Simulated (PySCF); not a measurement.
`C=C(F)C#C[SiH](F)F`. Method: PBE0-D3(BJ)/def2-SVP geometry optimisation, gas phase in PySCF 2.14.0.

```
atom  x, y, z in Å
C1    -1.7823    0.8909    1.9571
C2    -1.3746   -0.2175    1.3343
F3    -1.9410   -1.3978    1.5880
C4    -0.3286   -0.2675    0.3660
C5     0.5716   -0.2984   -0.4571
Si6    1.8892   -0.3929   -1.7008
F7     3.3001   -0.0366   -1.0132
F8     1.6264    0.7284   -2.8247
H9    -1.3077    1.8466    1.7372
H10   -2.5916    0.8433    2.6879
H11    1.9785   -1.7173   -2.3400
```

Q: What is the repulsion energy of the bare nuclei, Σ ZA·ZB/RAB?

A: 392.47 Eh over 55 pairs, with full nuclear charges and distances in bohr; the largest single term is 41.43 Eh (Si6 with F8, or a pair equal to it).

Q: What is the longest distance between nuclei?

A: H10···H11, 7.26 Å; the next longest distance is 7.01 Å.

Q: Work out the bond lengths C1=C2, C1–H9, C1–H10, C2–F3, C2–C4, C4≡C5, Si6–F7, Si6–H11 in Å.

A: For C1=C2 the difference vector is (0.4077, -1.1084, -0.6228) Å, of length 1.3352 Å. C1=C2 1.335; C1–H9 1.089; C1–H10 1.091; C2–F3 1.334; C2–C4 1.426; C4≡C5 1.220; Si6–F7 1.609; Si6–H11 1.473 Å.

Q: Give the dihedral angles H10–C1–C2–F3, H9–C1–C2–F3, H9–C1–C2–C4.

A: H10–C1–C2–F3 0° (synperiplanar); H9–C1–C2–F3 180° (antiperiplanar); H9–C1–C2–C4 0° (synperiplanar). Dihedral signs follow IUPAC: positive where, seen along the central bond, the front bond turns clockwise onto the rear one.

Q: How far apart are these pairs, which share no bond: C1···F8, F3···C5, C4···Si6, F8···H11, H9···H11?

A: C1···F8 5.875 Å (5 bonds apart); F3···C5 3.421 Å (3 bonds apart); C4···Si6 3.034 Å (2 bonds apart); F8···H11 2.518 Å (2 bonds apart); H9···H11 6.334 Å (6 bonds apart).

Q: Where is the centre of mass (commonest isotopes), and what is the radius of gyration?

A: Mass 135.996 u; centre at (0.534, -0.163, -0.366) Å; Rg = √(Σ m r²/M) = 2.579 Å. As Ia + Ib + Ic = 2 Σ m r², the three principal moments sum to 1808.5 u·Å².

Q: What are the angles C1–C2–F3, F7–Si6–F8, F7–Si6–H11, C5–Si6–F7, F8–Si6–H11?

A: From the scalar product of the two bond vectors; for C1–C2–F3 it is -0.9193 Å² over 1.3352 × 1.3335 Å², cos θ = -0.5163. C1–C2–F3 121.1°; F7–Si6–F8 106.7°; F7–Si6–H11 109.3°; C5–Si6–F7 109.4°; F8–Si6–H11 109.5°.

Q: Write the matrix of distances between heavy atoms (Å, lower triangle).

A: 
```
C1    0.000
C2    1.335  0.000
F3    2.324  1.334  0.000
C4    2.447  1.426  2.317  0.000
C5    3.575  2.646  3.421  1.220  0.000
Si6   5.339  4.460  5.147  3.034  1.814  0.000
F7    5.959  5.234  6.007  3.889  2.797  1.609  0.000
F8    5.875  5.215  6.060  3.872  2.788  1.609  2.582  0.000
```

Stationary, but not proved a minimum.

Timing: the PBE0-D3(BJ)/def2-SVP geometry optimisation behind this (11 atoms in its input) took 77 s of wall time on one thread of Arm Neoverse V2, with a peak memory of 0.54 GiB. The host was shared with other jobs, which can slow a run.
